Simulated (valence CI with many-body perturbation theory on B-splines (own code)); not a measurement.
# Questions on Cf LXXVII

Computed by relativistic CI+MBPT: four valence electrons over a frozen Dirac-Fock core [Ar], radial functions for each j: 7 s, 7 p, 8 d, 6 f, 4 g, 1 h, with the one-electron correlation potential Σ1, the two-electron term Σ2, the three-electron term Σ3, Breit, model QED; selected CI, second order for the rest, scaled by the run's own slope (own B-spline code, finite nucleus).

No measured spectrum was set against this ion. As an estimate, large intervals hold to a few tenths of a per cent, small ones and those within an open d or f shell to about a per cent. Excitations out of the core, of the other parity, are not computed and may begin above about 354 eV (a cautious bound); beyond it only levels of the ground parity were kept, without lifetimes. Only levels of the ground parity were solved; by the run's estimate the other parity begins above the list, which can be wrong where configurations are misplaced.

Levels are named by their leading jj configuration (3d3/2^4 stands for four electrons in 3d with j = 3/2), which in mixed levels can hold well under half, so a name can repeat and another be missing.

Rates and lifetimes use the calculated energies. Strong lines usually hold to 10 to 20 %, long lifetimes can be off by a factor of two.

Task: What is the ground level?

Result: (3d3/2^4) J=0, composition 62 % 3d4 3P + 22 % 3d4 5D + 17 % 3d4 1S.

Task: What is the ionisation energy?

Result: 10138 eV; NIST lists 10140 ± 110 eV (theoretical).

Task: How well does LS coupling describe the low levels?

Result: Among the lowest 19 levels the leading LS term, summed over configurations, holds 50 % on average. For single configurations the figures are 50 % in LS and 100 % in jj coupling. Terms mix most in the J = 2 level at 282.62 eV, where the leading one holds 22 %.

Run time: the run behind this took 19 s on one thread of Intel Xeon at 2.3 GHz. The host was shared with other jobs.
